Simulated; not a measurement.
Two isomers of CH6O2Si2: A = `[SiH3]C1O[SiH2]O1`, B = `C1O[SiH2]O[SiH2]1`.

Gas-phase electronic energies from the program, PBE0-D4/def2-TZVP geometries. CBS: MP2 limit from def2 TZ/QZ plus the TZ coupled-cluster correction, frozen cores. DFT in def2-TZVPP. B3LYP here is the variant with VWN-RPA as its local correlation; programs differ in this.

A:

Z-matrix (Å, degrees):
```
C
O 1 1.445
Si 1 2.165 2 50.2
Si 1 1.907 2 111.5 3 -118.6
O 1 1.445 2 100.5 3 -0.4
H 1 1.097 2 109.5 3 114.8
H 3 1.484 1 125.0 2 90.2
H 3 1.483 1 125.4 2 -89.8
H 4 1.484 1 107.6 2 55.7
H 4 1.485 1 109.3 2 -64.3
H 4 1.485 1 109.3 2 175.7
```

B:

```xyz
11

C     1.049   -0.357   -0.651
O     0.699    1.032   -0.626
Si   -0.643    1.470    0.226
O    -1.201    0.028    0.801
Si   -0.283   -1.278    0.364
H     2.052   -0.478   -0.232
H     1.088   -0.693   -1.692
H    -0.289    2.377    1.343
H    -1.645    2.108   -0.659
H    -1.082   -2.240   -0.436
H     0.255   -1.969    1.563
```

**Question.** Which isomer does CCSD(T)/CBS put lower? Give the gap. (Best estimate.)

**Answer.** The calculation gave: B, by 58.4 kcal/mol.

**Question.** Give E(B) − E(A) in kcal/mol with PBE0-D4, HF/def2-TZVPP, MP2/def2-TZVPP, B3LYP, B3LYP-D4, B2PLYP, r2SCAN-D4. (Estimate.)

**Answer.** The calculation gave: PBE0-D4 -56.2, HF/def2-TZVPP -59.7, MP2/def2-TZVPP -58.6, B3LYP -56.9, B3LYP-D4 -57.4, B2PLYP -57.8, r2SCAN-D4 -57.4. None reverses the order clearly.

Largest T1 diagnostic: 0.013.

In def2-TZVPP, CCSD(T) changes the Hartree–Fock value by +2.8 kcal/mol (the triples alone add +0.7 kcal/mol) and MP2 changes it by +1.1 kcal/mol. From PBE to PBE0 (25 % exact exchange), in def2-TZVPP and without D4, E(B) − E(A) moves by −2.5 kcal/mol.

Wall-clock times of runs on species here (11 atoms): PBE0-D4/def2-TZVPP single point (2 runs), 2.5 to 2.9 s each; r2SCAN-D4/def2-TZVPP single point (2 runs), 3.6 to 4.4 s each; B3LYP-D4/def2-TZVPP single point (2 runs), 4.1 to 4.6 s each; PBE0-D4/def2-TZVP relaxation (2 runs), 18 to 22 s each; CCSD(T)/def2-TZVPP single point (2 runs), 96 s to 2.1 min each; PBE0-D4/def2-TZVP vibrational analysis, 2.5 min. They ran on 4 threads of Arm Neoverse V2 or Intel Xeon Platinum 8488C (where recorded). Some hosts were shared with other jobs. The program was a development build.
